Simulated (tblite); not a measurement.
Method: GFN2-xTB as coded in tblite; computed harmonic values from a numerical Hessian at the method's own geometry, unscaled. Against measured fundamentals such values can be off by several per cent, at times by over 20. Modes of hydrogen on boron, phosphorus, silicon and sulfur can be 10 to 20 % off. One conformer each. Open shells enter through the occupations alone, without spin polarisation, and single modes of such species can be off by tens of per cent. Thermal functions are those of the rigid rotor and harmonic oscillator, without mixing of conformers.

Question: Order these by their ideal-gas entropy at 500 K and 1 bar, highest first (J/(mol K)).
A. `C=CCCC(=O)O[SiH3]`
B. `CC(F)(F)[SiH2]S`
C. `C=C[C@@H]1CC(=C)[C@@H]1C(F)(F)F`
D. `[Si@@H](P[SiH3])(F)C#C`
E. `O=C[C@H]1COCC[SiH2]1`
F. `[BH2-]c1ccccc1` [radical]
G. `C#C/C=C/C(Cl)=C(/F)Cl`

Answer: C (554.3), A (538.5), D (516.2), G (505.7), E (479.7), B (470.5), F (398.3).

```
                         SMILES  atoms  mass (u)  symmetry number  modes under 300 cm⁻¹  ZPE (kJ/mol)  S translation (J/(mol K))  S rotation  S vibration  S spin      S     Cp
C=C[C@@H]1CC(=C)[C@@H]1C(F)(F)F     20    162.07                1                     7         391.1                      183.1       132.0        239.2     0.0  554.3  265.6
              C=CCCC(=O)O[SiH3]     18    130.05                1                     8         354.6                      180.3       128.2        230.0     0.0  538.5  234.7
           C#C[Si@@H](F)P[SiH3]     12    135.97                1                     8         166.6                      180.9       128.3        207.0     0.0  516.2  195.3
          C#C/C=C/C(Cl)=C(/F)Cl     12    163.96                1                     7         172.2                      183.2       135.3        187.2     0.0  505.7  191.3
           O=C[C@H]1COCC[SiH2]1     18    130.05                1                     6         365.0                      180.3       126.8        172.7     0.0  479.7  226.2
                CC(F)(F)[SiH2]S     12    127.99                1                     6         192.8                      180.1       124.8        165.6     0.0  470.5  179.0
                 [BH2-]c1ccccc1     14     90.06                2                     2         273.3                      175.7       113.2        103.6     5.8  398.3  177.3
```

Entropies and Cp are for 500 K and 1 bar.

Timing: 4 of the runs behind this (GFN2-xTB harmonic vibrations; inputs of 12 to 18 atoms) took 0.33 to 2.1 s of wall time each, on one thread of various Arm Neoverse and Intel Xeon processors. The hosts were shared with other jobs.
